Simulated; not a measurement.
Db II, 104 electrons, occupied as [Rn] 5f14 6d2 7s2. All-electron calculation, Dirac Kohn-Sham, exchange-only PBE, spin-unpolarised, spherical densities, finite nucleus; open shells fill j = l - 1/2 first; Fermi nuclear charge, rms radius 5.96 fm (estimated from 0.836 A^(1/3) + 0.57 fm). Program: a radial shooting solver on a logarithmic mesh with Libxc functionals.

Radial electron density D(r) = 4 pi r^2 rho(r):

| r (bohr) | D(r) (e/bohr) |
|---|---|
| 0.001473 | 73.70 |
| 0.001729 | 86.01 |
| 0.002029 | 99.41 |
| 0.002381 | 113.6 |
| 0.002794 | 128.1 |
| 0.003305 | 143.0 |
| 0.003879 | 156.1 |
| 0.004552 | 167.0 |
| 0.005341 | 174.8 |
| 0.006268 | 178.6 |
| 0.007356 | 178.0 |
| 0.008632 | 173.4 |
| 0.01013 | 166.0 |
| 0.01198 | 157.8 |
| 0.01406 | 153.0 |
| 0.0165 | 154.2 |
| 0.01937 | 163.0 |
| 0.02273 | 178.3 |
| 0.02667 | 195.5 |
| 0.0313 | 207.7 |
| 0.03673 | 208.6 |
| 0.04344 | 196.8 |
| 0.05098 | 180.6 |
| 0.05983 | 172.1 |
| 0.07021 | 179.6 |
| 0.08239 | 198.3 |
| 0.09669 | 210.2 |
| 0.1135 | 199.5 |
| 0.1332 | 169.8 |
| 0.1575 | 143.8 |
| 0.1848 | 143.7 |
| 0.2169 | 157.7 |
| 0.2545 | 156.8 |
| 0.2987 | 128.2 |
| 0.3505 | 89.50 |
| 0.4114 | 65.47 |
| 0.4827 | 60.53 |
| 0.5711 | 60.52 |
| 0.6701 | 54.13 |
| 0.7864 | 42.80 |
| 0.9229 | 31.74 |
| 1.083 | 22.97 |
| 1.271 | 16.00 |
| 1.491 | 10.44 |
| 1.75 | 6.428 |
| 2.07 | 3.840 |
| 2.43 | 2.465 |
| 2.851 | 1.622 |
| 3.346 | 1.006 |
| 3.926 | 0.5440 |
| 4.608 | 0.2442 |
| 5.407 | 0.08711 |
| 6.345 | 0.02339 |
| 7.506 | 0.004077 |
| 8.809 | 0.0005190 |

D(r) has 5 maxima, at r = 0.00663, 0.0344, 0.0982, 0.235, 0.536 bohr, and minima at 0.0149, 0.0603, 0.171, 0.479 bohr, inside which lie 2.17, 10.67, 30.39, 63.97 electrons.

The run behind this needed 0.3 s on one thread (processor not recorded).
